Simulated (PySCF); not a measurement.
Computed structure and properties of [Ce(CO3)]2+

System: [Ce(CO3)]2+ (singlet); start: template (C2v). Method: PySCF 2.14.0, RKS PBE0, Ce lcecp-2-SVP with ECP46, O def2-SVP, C def2-SVP; non-relativistic Hamiltonian with scalar-relativistic core potentials where named; density fitting; no spin-orbit coupling.

Input of the relaxation:

```python
mol = gto.M(atom='''
Ce     0.00000     0.00000    -0.83790
O      1.10000    -0.00000     1.30360
O     -1.10000     0.00000     1.30360
C      0.00000     0.00000     1.98360
O      0.00000     0.00000     3.23360''',
    basis={'Ce': 'lcecp-2-SVP', 'O': 'def2-SVP', 'C': 'def2-SVP'},
    ecp={'Ce': 'lcecp-2-SVP'},
    charge=2, spin=0)
mf = dft.RKS(mol, xc='PBE0')
mf.grids.atom_grid = (50, 194)  # f atoms: unpruned, at least (60, 302)
mf = mf.density_fit()  # fitting sets: Ce AutoAux, O def2-universal-JKFIT, C def2-universal-JKFIT
mf.conv_tol = 1e-08; mf.max_cycle = 55
mf.kernel(dm0)  # dm0: converged density of the start geometry
# quasi-Newton relaxation in Cartesian coordinates to a largest gradient under 0.00045 Eh/bohr, steps kept in the point group
```

Run from Python with OMP_NUM_THREADS=2; the lines above give its settings. Where DIIS fails, smearing, a level shift and second-order steps follow.
It took 26 s on 2 threads of Arm Neoverse V1, on a shared host, from the converged density of the start.

Course of the relaxation:

```csv
step,energy above end (eV),largest force component within the symmetry (eV/Å)
0,2.9214,6.844
1,1.4780,6.538
2,0.5519,8.302
3,0.1041,2.333
4,0.0099,0.811
5,0.0007,0.188
6,0.0001,0.135
7,0.0000,0.012
8,0.0000,0.001
```

Relaxed geometry (C2v):

```xyz
5

Ce    0.0000    0.0000   -0.5299
O     1.0842    0.0000    1.1326
O    -1.0842    0.0000    1.1326
C     0.0000    0.0000    2.0508
O     0.0000    0.0000    3.2003
```

```json
{"contact": "Ce1–O2 (CO3)", "Å": "1.985"}
```

On the finer grid (75, 302):

```yaml
HOMO: not given (4f levels lie in the core)
LUMO: not given (4f levels lie in the core)
Dipole_about_the_centre_of_mass: 8.41 D
Set_of_Mulliken_populations_of_Ce1_outside_the_core_potential: s 2.06, p 6.05, d 1.63, f 0.14
D3_BJ_dispersion_energy_not_in_the_energies: -0.087 eV
```

```json
{"atom": "Ce1", "Mulliken (e)": "2.13", "Löwdin (e)": "2.05", "spin (e)": "0.00"}
{"atom": "O2", "Mulliken (e)": "-0.37", "Löwdin (e)": "-0.18", "spin (e)": "0.00"}
{"atom": "O3", "Mulliken (e)": "-0.37", "Löwdin (e)": "-0.18", "spin (e)": "0.00"}
{"atom": "C4", "Mulliken (e)": "0.55", "Löwdin (e)": "0.18", "spin (e)": "0.00"}
{"atom": "O5", "Mulliken (e)": "0.07", "Löwdin (e)": "0.13", "spin (e)": "0.00"}
```

The large-core potential holds the 4f shell empty.

On the grid (50, 194), as all that follows. Harmonic modes: a minimum; lowest 90 cm⁻¹ (negative: unstable), highest 2119 cm⁻¹, zero-point energy 0.412 eV.

Rigid scan of CO3 along the line from its metal, all other atoms held (where the atom bridges, its other bond changes as well):

(distance to the donors' midpoint (Å), energy (eV)): (1.36, 2.633), (1.46, 1.047), (1.56, 0.234), (1.66, 0.000), (1.76, 0.187), (1.86, 0.668), (1.96, 1.343), (2.11, 2.554)

One start shape was tried, so this needn't be the lowest isomer.
